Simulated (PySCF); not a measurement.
Deuteron quadrupole couplings in B(H2O)Me3

B(H2O)Me3, C₃H₁₁BO.
Z-matrix (Å and degrees, PBE0-D3(BJ)/def2-SVP geometry), rows numbered from 1:
```
B 
O   1  1.8071
H   2  0.9669  1  105.83
H   2  0.9670  1  105.56  3  -111.61
C   1  1.6091  2  101.87  3    55.57
H   5  1.1039  1  108.54  2   179.44
H   5  1.1056  1  114.02  2    61.89
H   5  1.1053  1  114.18  2   -62.83
C   1  1.6018  2  100.94  3   -64.37
H   9  1.1038  1  108.70  2  -179.13
H   9  1.1051  1  113.91  2    63.09
H   9  1.1025  1  113.11  2   -60.83
C   1  1.6015  2  101.01  3   175.40
H  13  1.1025  1  113.19  2    60.58
H  13  1.1052  1  113.96  2   -63.38
H  13  1.1037  1  108.61  2   178.89
```

Level: PBE0/pcSseg-1 (PySCF, non-relativistic); Q(2H) = 0.00286 b; rigid geometry, the same for H and D, with no vibrational averaging.

Give the electric field gradient Vzz (the principal value of largest size), its asymmetry and the 2H coupling at each hydrogen.

| atom | bonded to | bond length (Å) | Vzz (au) | η | χzz (kHz) |
| --- | --- | --- | --- | --- | --- |
| H3 | O2 | 0.967 | 0.4439 | 0.12 | 298 |
| H4 | O2 | 0.967 | 0.4436 | 0.12 | 298 |
| H6 | C5 | 1.104 | 0.2964 | 0.02 | 199 |
| H7 | C5 | 1.106 | 0.2941 | 0.03 | 198 |
| H8 | C5 | 1.105 | 0.2944 | 0.03 | 198 |
| H10 | C9 | 1.104 | 0.2967 | 0.02 | 199 |
| H11 | C9 | 1.105 | 0.2951 | 0.02 | 198 |
| H12 | C9 | 1.102 | 0.2977 | 0.03 | 200 |
| H14 | C13 | 1.102 | 0.2977 | 0.03 | 200 |
| H15 | C13 | 1.105 | 0.2950 | 0.02 | 198 |
| H16 | C13 | 1.104 | 0.2969 | 0.02 | 200 |

Average by the element that carries the hydrogen.

on O: 298 kHz over 2 positions, mean bond length 0.967 Å; on C: 199 kHz over 9 positions, mean bond length 1.104 Å.

Give the 2H NMR doublet splittings at H14 for a magnetic field along the z, y and x axes of the gradient: 3χ/2, 3χ(1 + η)/4, 3χ(1 − η)/4.

With |χ| = 200.0 kHz and η = 0.032: 300, 155 and 145 kHz, to first order and without motion.

Geometry: PBE0-D3(BJ)/def2-SVP; no solvent, vibrations or thermal averaging. With a basis this small, the couplings can be 20 % off.

Time and hardware: the PBE0/pcSseg-1 NMR shielding run behind this (16 atoms in its input) took 16 s of wall time on one thread of Arm Neoverse V1, with a peak memory of 0.7 GiB. The host was shared with other jobs, which can slow a run.
